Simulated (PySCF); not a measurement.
tert-butanol (C4H10O), singlet, at a GFN2-xTB geometry. Base run: PySCF with DF-PBE0/6-311++G**.

The PySCF input:
```python
from pyscf import gto, scf, dft
import numpy

mol = gto.Mole()
mol.atom = '''
    C    -0.09595435   -1.37900221   -0.63235794
    C    -0.00858858    0.00214056    0.02848589
    C    -0.50866758    1.07957765   -0.94154145
    C     1.42871705    0.29720240    0.45618667
    O    -0.78289461    0.02189772    1.21917324
    H     0.54676794   -1.42221073   -1.50718596
    H     0.21686821   -2.14623198    0.07195239
    H    -1.11835375   -1.59064795   -0.94283205
    H    -0.48794541    2.05242328   -0.45605771
    H     0.12084258    1.11507526   -1.82626732
    H    -1.53138047    0.86979942   -1.25225042
    H     2.08967227    0.29979049   -0.40550846
    H     1.76209921   -0.45800822    1.16245756
    H     1.47267483    1.26612584    0.94563571
    H    -1.70112776   -0.16080754    0.99203142
'''
mol.basis = '6-311++g**'
mol.verbose = 4
mol.build()
print('smallest overlap eigenvalue', numpy.linalg.eigvalsh(mol.intor('int1e_ovlp'))[0])

mf = dft.RKS(mol)
mf.xc = 'pbe0'
mf = mf.density_fit(auxbasis='def2-universal-jkfit')
mf.kernel()
```

The base run was repeated with changes; each row names its change, and settings that it needs were set with it.

| change | ΔE vs base (mEh) | basis functions | orbitals kept | dipole (D) | SCF cycles | outcome |
|---|---|---|---|---|---|---|
| base | 0.000 | 180 | 180 | 1.66 | 9 | converged |
| remove_linear_dep_ threshold = 1e-6 | 0.000 | 180 | 180 | 1.66 | 9 | converged |
| remove_linear_dep_ threshold = 1e-3 | - | 180 | - | - | 50 | not converged |
| remove_linear_dep_ threshold = 1e-4 | - | 180 | - | - | 50 | not converged |
| remove_linear_dep_ threshold = 1e-8 | 0.000 | 180 | 180 | 1.66 | 9 | converged |
| remove_linear_dep_ threshold = 1e-5 | 0.000 | 180 | 180 | 1.66 | 9 | converged |
| remove_linear_dep_ threshold = 1e-2 | - | 180 | - | - | 50 | not converged |
| cart = on | ? | ? | ? | 1.66 | 9 | converged |

### Question
Some entries are withheld; supply them.

### Answer

- cart = on, ΔE vs base (mEh): -2.005
- cart = on, basis functions: 185
- cart = on, orbitals kept: 185
